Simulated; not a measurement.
All-electron atom: Ti4+ in [Ar]. Calculated with a radial shooting solver on a logarithmic mesh with Libxc functionals: scalar-relativistic Kohn-Sham, SCAN, spin-polarised, spherical densities, finite nucleus; meta-GGA in the generalised Kohn-Sham scheme; Fermi nuclear charge, rms radius 3.5921 fm.

X-ray form factor f0, the Fourier transform of the density (f0(0) = 18):

sin(theta)/lambda (1/angstrom)  f0 (electrons)
0.05                                    17.810
0.1                                     17.262
0.15                                    16.418
0.2                                     15.364
0.25                                    14.199
0.3                                     13.013
0.4                                     10.851
0.5                                      9.190
0.6                                      8.037
0.8                                      6.682
1                                        5.765
1.25                                     4.682
1.5                                      3.686
2                                        2.304

Timing: the calculation behind this took 0.15 s of wall time on one thread (processor not recorded).
